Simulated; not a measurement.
Two structures of CH9NOSi, closed shell, reached by relaxing down either side of one saddle point (PBE0-D4/def2-TZVP). Energies are electronic, without zero-point energy. Basis: def2-TZVPP and def2-QZVPP; cores frozen in the correlated methods. Extrapolation: Hartree–Fock as exp(−7.88 √X), correlation as X^−2.97. First:

Si1  (-1.354, 0.632, 0.138)
N2  (-0.355, -0.671, -0.326)
C3  (0.679, -0.631, -1.335)
H4  (-2.384, 0.014, 1.016)
H5  (-1.946, 1.317, -1.036)
O6  (-0.566, 1.867, 0.893)
H7  (1.528, -0.415, 1.624)
H8  (2.081, -0.361, 2.125)
H9  (-0.512, -1.577, 0.082)
H10  (1.676, -0.829, -0.923)
H11  (0.496, -1.350, -2.141)
H12  (0.712, 0.362, -1.788)
H13  (-0.055, 1.642, 1.673)
(Å)

Second:

Si1  (-1.411, 0.728, 0.130)
N2  (-0.186, -0.777, -0.052)
C3  (0.822, -0.507, -1.097)
H4  (-2.296, 0.103, 1.166)
H5  (-2.096, 0.561, -1.193)
O6  (-0.494, 1.922, 0.438)
H7  (0.277, -0.834, 0.853)
H8  (1.688, 0.655, 2.193)
H9  (-0.657, -1.664, -0.212)
H10  (1.603, -1.268, -1.100)
H11  (0.323, -0.485, -2.065)
H12  (1.242, 0.477, -0.896)
H13  (1.184, 1.088, 1.834)
(Å)

**Question.** Which bonds change from the first to the second?

**Answer.** CH₇NOSi ([CH3][NH][SiH2][OH]) + H₂ → CH₇NOSi ([CH3][NH2][SiH2][O]) + H₂; bonds formed: N2–H7, H8–H13; bonds broken: O6–H13, H7–H8.

**Question.** Give the saddle point's structure and its height above each. (An estimate is asked for; the value comes from the calculation.)

**Answer.** Computed: 46.30 kcal/mol above the first and 21.36 kcal/mol above the second (CCSD(T) at an estimated basis limit (MP2 extrapolated from triple and quadruple zeta, plus CCSD(T) − MP2 in triple zeta)).
Si1  (-1.271, 0.687, 0.278)
N2  (-0.011, -0.659, 0.051)
C3  (0.766, -0.633, -1.194)
H4  (-2.421, -0.032, 0.894)
H5  (-1.638, 1.111, -1.101)
O6  (-0.465, 1.715, 1.169)
H7  (0.691, -0.300, 0.903)
H8  (1.282, 0.419, 1.716)
H9  (-0.352, -1.591, 0.254)
H10  (1.556, -1.385, -1.168)
H11  (0.126, -0.805, -2.061)
H12  (1.229, 0.350, -1.291)
H13  (0.508, 1.122, 1.550)
(Å)

The search had been set up for a four-centre ligand exchange (forming Si1–H8, N2–H7, breaking Si1–N2, H7–H8); from that guess it ended on this step instead.

No T1 diagnostic of these runs exceeds 0.014.

Labels in which every atom is bracketed show which atoms are joined, not bond orders.

For scale, one of the runs: CCSD(T)/def2-TZVPP, 261 basis functions, launched by `dft run in.yaml --threads 4 --pin off --events-out ev --progress --plain --max-ram 9574MiB`. The run took 2.8 min on 4 CPU threads of an Arm Neoverse V1 (shared host), with 6.3 GiB of host memory at its peak.
